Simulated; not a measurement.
Species: U I. Configuration: [Rn] 5f3 6d1 7s2. Calculated with a radial shooting solver on a logarithmic mesh with Libxc functionals: Dirac Kohn-Sham, PBEsol, spin-unpolarised, spherical densities, finite nucleus; open shells fill j = l - 1/2 first; Fermi nuclear charge, rms radius 5.8571 fm.

Radial electron density D(r) = 4 pi r^2 rho(r):

r (bohr)  D(r) (e/bohr)
0.000883          19.41
0.001216          29.47
0.001675          43.64
0.002306          62.52
0.003176          85.68
0.004373          110.6
0.006023          131.9
0.008294          142.4
0.01142           138.2
0.01573           127.0
0.02166           129.3
0.02983           155.8
0.04108           178.0
0.05657           160.6
0.07791           144.3
0.1082            170.2
0.1489            149.2
0.2051            106.3
0.2825            124.0
0.389             89.97
0.5357            45.04
0.7377            35.89
1.016             20.65
1.399             11.44
1.927             6.183
2.653             2.426
3.654             1.098
5.032            0.4619
6.929           0.09546
9.543          0.007828
13.14         0.0001998

D(r) has 4 maxima, at r = 0.00884, 0.0421, 0.117, 0.292 bohr, and minima at 0.0180, 0.0743, 0.208 bohr, inside which lie 2.06, 10.90, 30.14 electrons.

The calculation behind this took 0.27 s on one thread (processor not recorded).
